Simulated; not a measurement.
Reaction (redistribution): `C[O][Al]([OH])[Br]` + `[SiH3]N[SiH2]O[SiH3]` → `C[O][Al]([OH])[O][SiH3]` + `[SiH3]N[SiH2]Br`

Calculated with an electronic-structure code (gas phase, PBE0-D4/def2-TZVP geometries, no zero-point term in ΔE). CCSD(T)/CBS adds triple-zeta CCSD(T) − MP2 to the extrapolated MP2 energy (def2 sets, frozen cores). DFT in def2-TZVPP. For Br outer-core shells are correlated without core-valence functions, which leaves a few kJ/mol of doubt a bond. Scalar relativity is left out up to krypton. One conformer a species, not always the lowest.

`C[O][Al]([OH])[Br]`:

```xyz
9

C    -0.269   -1.662    0.320
O    -0.400   -0.467   -0.397
Al    0.162    1.094   -0.234
O    -0.275    2.238   -1.386
Br    1.481    1.642    1.507
H     0.357   -1.547    1.213
H    -1.255   -2.015    0.634
H     0.180   -2.429   -0.318
H     0.019    3.147   -1.339
```

`[SiH3]N[SiH2]O[SiH3]`:

Z-matrix (Å, degrees):
```
Si
N 1 1.729
H 1 1.488 2 111.6
H 1 1.485 2 106.6 3 -119.4
H 1 1.488 2 112.1 3 120.8
Si 2 1.716 1 127.2 3 118.9
H 2 1.010 1 116.5 3 -53.4
O 6 1.637 2 113.5 1 -84.5
H 6 1.483 2 107.8 1 35.3
H 6 1.481 2 108.7 1 157.3
Si 8 1.635 6 142.9 2 46.3
H 11 1.486 8 110.2 6 81.4
H 11 1.488 8 110.4 6 -38.8
H 11 1.483 8 108.5 6 -158.8
```

`C[O][Al]([OH])[O][SiH3]`:

Cartesian coordinates in Å:
```
C -2.130 -0.947 -0.934
O -1.567 0.334 -0.965
Al -0.155 1.003 -0.357
O 0.186 2.634 -0.607
O 0.935 0.067 0.504
Si 2.207 -0.468 1.358
H -3.111 -0.914 -0.450
H -2.271 -1.319 -1.954
H -1.507 -1.667 -0.392
H -0.409 3.206 -1.090
H 2.062 -1.927 1.609
H 3.473 -0.237 0.611
H 2.287 0.235 2.667
```

`[SiH3]N[SiH2]Br`:

Cartesian coordinates in Å:
```
Si 0.964 0.949 -0.817
N -0.525 0.160 -0.405
Si -0.846 -0.779 0.985
Br -0.159 -2.897 0.801
H 1.785 0.971 0.418
H 1.702 0.236 -1.893
H 0.700 2.335 -1.284
H -1.206 0.079 -1.149
H -0.108 -0.208 2.131
H -2.306 -0.847 1.213
```

Problem. Is it downhill or uphill in electronic energy at CCSD(T)/CBS, and by how much? (Estimate.)

Solution. The calculation gave: Uphill: ΔE = +25.1 kJ/mol.

Problem. What do these levels give: PBE-D4, PBE0, HF/def2-TZVPP, SCS-MP2/def2-TZVPP, CCSD/def2-TZVPP, HF/CBS(def2)? (Estimate.)

Solution. The program gave: PBE-D4 22.6, PBE0 22.3, HF/def2-TZVPP 28.9, SCS-MP2/def2-TZVPP 24.7, CCSD/def2-TZVPP 25.6, HF/CBS(def2) 28.7 kJ/mol.

Largest T1 diagnostic among the species: 0.012.

In def2-TZVPP, CCSD(T) changes the Hartree–Fock value by −3.0 kJ/mol (the triples alone add +0.2 kJ/mol) and MP2 changes it by −3.8 kJ/mol. The D4 term adds +4.5 kJ/mol with B3LYP and +2.7 kJ/mol with PBE0; it sums over pairs of atoms, weighted by their polarisabilities, and B3LYP, whose exchange is more repulsive, gets the larger term.

B3LYP here is the variant with VWN-RPA as its local correlation; programs differ in this.

Wall-clock times of runs on species here (9 to 14 atoms): PBE-D4/def2-TZVPP single point (4 runs), 1.9 to 6 s each on 2 to 4 threads, plus one NVIDIA H100 GPU for 2 of the runs; PBE0-D4/def2-TZVPP single point (4 runs), 2.6 to 5.5 s each on 2 to 4 threads, plus one NVIDIA H100 GPU for 2 of the runs; PBE0-D4/def2-TZVP relaxation (4 runs), 20 s to 4 min each on 2 to 4 threads, plus one NVIDIA H100 GPU for 2 of the runs; CCSD(T)/def2-TZVPP single point (4 runs), 6 s to 1.7 min each on 2 to 4 threads, plus one NVIDIA H100 GPU for 2 of the runs; PBE0-D4/def2-TZVP vibrational analysis (3 runs), 93 s to 2 min each on 2 to 4 threads, plus one NVIDIA H100 GPU for one of the runs. They ran on various AMD EPYC and Intel Xeon processors. The hosts and some GPUs were shared, so the times are rough. The program was a development build.
